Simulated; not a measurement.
Problem. These are the eigenvalues of the occupied orbitals of an atom or ion with whole-number occupations (eV). All-electron calculation, scalar-relativistic Kohn-Sham, LDA (Slater exchange, Perdew-Wang correlation), spin-unpolarised, spherical densities, finite nucleus; Fermi nuclear charge, rms radius of each element as measured or else 0.836 A^(1/3) + 0.57 fm. Program: a radial shooting solver on a logarithmic mesh with Libxc functionals.

1s: -121031.6
2s: -24430.45
2p: -20603.09
3s: -7729.942
3p: -6665.185
3d: -5764.493
4s: -3323.229
4p: -2946.072
4d: -2592.658
4f: -2262.350

Which element is it, and in what charge state? The configuration may be excited.

Solution. Z = 93, neptunium, charge +46: Np46+ in [Kr] 4d10 4f1. The list shows which subshells hold electrons but not how many an open one holds; the 1s level, -4447.8 hartree, gives Z - s = 94.3 by -(Z - s)^2/2, which with screening and relativity narrows Z to a few neighbours, and the depths of the outer levels then fix element, charge and occupations together.

The calculation behind this needed 0.12 s (wall time) on one thread (processor not recorded).
